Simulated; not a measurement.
Reactions of `[NH2][GaH][SiH2][SiH3]`.

Gas-phase electronic energies from the program, PBE0-D4/def2-TZVP geometries. CCSD(T)/CBS adds triple-zeta CCSD(T) − MP2 to the extrapolated MP2 energy (def2 sets, frozen cores). This one scheme is used for every species, atoms too. Open shells (•) are unrestricted, without spin–orbit coupling. Spin–orbit coupling would lower the free atoms: a little for Si; clearly for Ga. For Ga, Se outer-core shells are correlated without core-valence functions, so the limit isn't a true one: a few kJ/mol of doubt a bond, and 10 to 20 or more in all where bonds break to atoms. Scalar relativity is left out up to krypton. Each species was taken in one conformer, which may not be the lowest.

Order these by ΔE at CCSD(T)/CBS, lowest first. (An estimate is asked.)
A. `[NH2][GaH][SiH2][SiH3]` → Ga• + 8 H• + N• + 2 Si•
B. `[NH2][GaH][SiH2][SiH3]` + `C=C(N)N` → `C=C(N)[SiH2][SiH3]` + `[NH2][GaH][NH2]`
C. `[NH2][GaH][SiH2][SiH3]` + `C[O][AlH2]` → `[AlH2][O]C[SiH2][SiH3]` + `[NH2][GaH2]`
D. `[NH2][GaH][SiH2][SiH3]` + H₂ → `[NH2][GaH][SiH3]` + SiH₄
E. `[NH2][GaH][SiH2][SiH3]` + H₂Se → `[NH2][GaH][SeH]` + `[SiH3][SiH3]`
F. `[NH2][GaH][SiH2][SiH3]` + `OBF` → `FBO[SiH2][SiH3]` + `[NH2][GaH2]`

E (-79.4 kJ/mol), F (-48.3 kJ/mol), B (-38.0 kJ/mol), D (-9.4 kJ/mol), C (+48.4 kJ/mol), A (+3464.0 kJ/mol).

Largest T1 diagnostic: 0.015, for `[NH2][GaH][SiH2][SiH3]`.

Wall-clock times of runs on species here (2 to 14 atoms): PBE0-D4/def2-TZVP relaxation (15 runs), 0.15 to 82 s each; PBE0-D4/def2-TZVP vibrational analysis (12 runs), 0.15 s to 3.7 min each. They ran on 2 to 4 threads of various AMD EPYC, Arm Neoverse and Intel Xeon processors (where recorded). Some hosts were shared with other jobs. The program was a development build.
